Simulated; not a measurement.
Species: Bk IV. Configuration: [Rn] 5f8 (the NIST ground configuration). All-electron calculation, Dirac Kohn-Sham, BLYP, spin-unpolarised, spherical densities, finite nucleus; open shells fill j = l - 1/2 first; Fermi nuclear charge, rms radius 5.82 fm (estimated from 0.836 A^(1/3) + 0.57 fm). Program: a radial shooting solver on a logarithmic mesh with Libxc functionals.

Normalised radial functions P(r) = r R(r) (large component), r in bohr:

```
   r/bohr * 5d3/2, o 6p1/2 (the largest magnitude, 1.14, reaches the edge; | marks zero, & curves that meet)
 0.001324                             &
 0.002106                             *o
 0.003376                             *o
 0.005369                             * o
 0.008607                             *  o
  0.01369                             |*  o
  0.02177                             | * o
   0.0349                             |  o  *
  0.05551                           o |          *
  0.08899                       o     |           *
   0.1415                             &
   0.2269            *                |        o
   0.3609                        *o   |
    0.574                  o          |                          *
   0.9202                             |            o           *
    1.463                             |      *              o
    2.346                             |*       o
    3.731                             *o
    5.982                             &
    9.514                             &
```

5d3/2: eigenvalue -156.32 eV, 2 radial nodes at r = 0.142, 0.385 bohr, <r> = 0.773 bohr, 90 % of the charge inside 1.12 bohr. 6p1/2: eigenvalue -60.076 eV, 4 radial nodes at r = 0.0477, 0.142, 0.328, 0.732 bohr, <r> = 1.46 bohr, 90 % of the charge inside 2.10 bohr.

The run behind this took 0.3 s of wall time on one thread (processor not recorded).
